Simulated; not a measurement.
The numbers below are computed, except where a source is named.
Po67+, 17 electrons, occupied as [Ne] 3s2 3p5 (the NIST ground configuration). Code: a radial shooting solver on a logarithmic mesh with Libxc functionals. Model: scalar-relativistic Kohn-Sham, LDA (Slater exchange, VWN5 correlation), spin-polarised, spherical densities, finite nucleus; open shells are filled with parallel spins first (spin-orbit coupling, left out, can overturn this in heavy ions); Fermi nuclear charge, rms radius 5.5628 fm.

Unscreened Slater integrals over Kohn-Sham orbitals (hartree). They are taken over the spin-up orbitals.

F0(3p,3p): 5.7082
F2(3p,3p): 2.8425
F0(3p,3s): 5.6836
G1(3p,3s): 3.6878
F0(3p,2p): 7.5590
F2(3p,2p): 1.9620
G0(3p,2p): 0.79202
G2(3p,2p): 0.87731
F0(3s,3s): 5.6738
F0(3s,2p): 7.4103
G1(3s,2p): 0.78621
F0(2p,2p): 15.437
F2(2p,2p): 7.2782

Derived for the open shells (J is the average intra-shell exchange parameter used in DFT+U). 3p: J = F2/5 = 0.5685 hartree.

Time and hardware: the run behind this took 0.1 s of wall time on one thread (processor not recorded).
